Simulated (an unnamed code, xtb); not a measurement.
C2H6CaSn: which of two structures lies lower

Structure a is a singlet given by its coordinates and structure b is a singlet given by its coordinates. Both are isolated molecules in the gas phase, relaxed with r2SCAN-D4/def2-SVP.

a (Å):

```xyz
10

C    -0.4001   -1.1112    1.0850
C    -0.5823   -1.1097   -0.4337
Ca    1.3602    0.3154    0.7112
Sn    0.3466    0.3206   -2.0741
H    -0.3326   -2.1316    1.5007
H    -1.2451   -0.6023    1.5875
H     0.4198    1.6885   -0.7753
H     2.0649   -0.0414   -1.3612
H    -1.6284   -0.9252   -0.7435
H    -0.2909   -2.0779   -0.8802
```

Close contacts (Å): C1–C2 1.53, C1–Ca3 2.30, C2–Ca3 2.67, C2–Sn4 2.37, Ca3–Sn4 2.96, C1–H5 1.10, C1–H6 1.11, C2–H9 1.11, C2–H10 1.11, Ca3–H7 2.23, Ca3–H8 2.22, Sn4–H7 1.89, Sn4–H8 1.90.

b (Å):

```xyz
10

C    -1.1766   -0.6307    0.5888
C    -0.5304   -0.1448   -0.7072
Ca    1.2170   -0.1009    1.5085
Sn    1.7334    0.2843   -1.2823
H    -0.7128   -1.5647    0.9849
H    -2.2468   -0.8847    0.4863
H    -1.0487    0.7663   -1.0492
H    -0.7056   -0.9252   -1.4663
H     2.0058   -1.3043   -0.2901
H    -1.1717    0.1268    1.4134
```

Close contacts (Å): C1–C2 1.53, C1–Ca3 2.62, C2–Ca3 2.82, C2–Sn4 2.37, Ca3–Sn4 2.86, C1–H5 1.12, C1–H6 1.10, C1–H10 1.12, C2–H7 1.10, C2–H8 1.10, Ca3–H5 2.48, Ca3–H9 2.30, Ca3–H10 2.40, Sn4–H9 1.89.

Problem. Estimate E(b) − E(a) at the level CCSD(T)/def2-SVP + ΔMP2/def2-TZVPP.

Solution. Calculated at CCSD(T)/def2-SVP + ΔMP2/def2-TZVPP: E(b) − E(a) = −21.1 kJ/mol, so structure b lies lower.

How the difference moves with the method:

```tsv
level	geometry	E(b) − E(a) (kJ/mol)	departure from the last row (kJ/mol)	job, with rough time for the two
r2SCAN-D4/def2-SVP	r2SCAN-D4/def2-SVP	+9.2	+30.3	optimisation, 2.2 min
HF/def2-SVP	r2SCAN-D4/def2-SVP	−3.8	+17.3	part of the CCSD(T) run
MP2/def2-SVP	r2SCAN-D4/def2-SVP	−26.7	−5.6	part of the CCSD(T) run
CCSD(T)/def2-SVP	r2SCAN-D4/def2-SVP	−35.2	−14.1	single point
CCSD(T)/def2-SVP + ΔMP2/def2-TZVPP	r2SCAN-D4/def2-SVP	−21.1		single point, 67 s
```

r2SCAN-D4/def2-SVP puts the two in the other order. The largest departure from CCSD(T)/def2-SVP + ΔMP2/def2-TZVPP is that of r2SCAN-D4/def2-SVP, 30.3 kJ/mol. Levels run at GFN2-xTB geometries aren't shown. The last row adds to CCSD(T) the change of the MP2 difference between the two basis sets, here +14.1 kJ/mol, a large step that makes the value less sure.

With harmonic frequencies from r2SCAN-D4/def2-SVP (ideal gas, rigid rotor, one conformer each, 298.15 K, 1 atm): on the last row, ΔE + ΔZPE = −5.3, ΔH = −5.1, ΔG = −6.0 kJ/mol.

The T1 diagnostic of structure b is large, so the coupled-cluster value is less sure. The correlated steps freeze 11 core orbitals; the filled d shell of Sn is correlated; the last core shell of Ca is correlated, in a basis made for valence electrons. Atoms past krypton carry core potentials in the def2 sets and no spin–orbit term is included. Codes used: unnamed code; the last row on 2 threads of Arm Neoverse V1 on a shared host.

Timing: 14 timed runs behind this (inputs of 10 atoms), on 2 threads of Arm Neoverse V1. The machines were shared, and the unnamed code was a development build.
